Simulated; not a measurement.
Initial-state core-level shifts of the plutonium ion Pu+ when its valence configuration changes from [Rn] 5f6 7s1. All-electron calculation, Dirac Kohn-Sham, LDA (Slater exchange, Perdew-Wang correlation), spin-unpolarised, spherical densities, finite nucleus; open shells fill j = l - 1/2 first; Fermi nuclear charge, rms radius 5.8948 fm. Program: a radial shooting solver on a logarithmic mesh with Libxc functionals. Shifts are changes of the shell-averaged eigenvalues in eV (positive: less bound); the change of the density at the nucleus, which sets a Mossbauer isomer shift, is in e/bohr^3, on a base of 7.213e+06.

5f5 6d1 7s1: 3p -4.659; 4p -4.614; 4d -4.612; 5d -4.254; density at nucleus +116.2
5f6 7p1: 3p -0.973; 4p -0.977; 4d -0.977; 5d -0.986; density at nucleus -180.9
5f5 6d1 7p1: 3p -5.634; 4p -5.592; 4d -5.590; 5d -5.234; density at nucleus -78.9
5f7: 3p +4.406; 4p +4.410; 4d +4.412; 5d +4.305; density at nucleus -262.5
5f4 7s1 7p2: 3p -15.245; 4p -15.106; 4d -15.101; 5d -14.224; density at nucleus +379.0
5f5.5 7s1.5: 3p -2.917; 4p -2.898; 4d -2.898; 5d -2.756; density at nucleus +170.0
5f5.5 7s1 7p0.5: 3p -3.413; 4p -3.396; 4d -3.396; 5d -3.256; density at nucleus +76.7
5f6 6d1: 3p +1.119; 4p +1.121; 4d +1.122; 5d +1.166; density at nucleus -198.7
5f5 7s2: 3p -6.143; 4p -6.094; 4d -6.093; 5d -5.762; density at nucleus +365.2

Timing: 10 timed runs behind this took 0.18 to 0.2 s of wall time each (median 0.2 s), on one thread (processor not recorded).
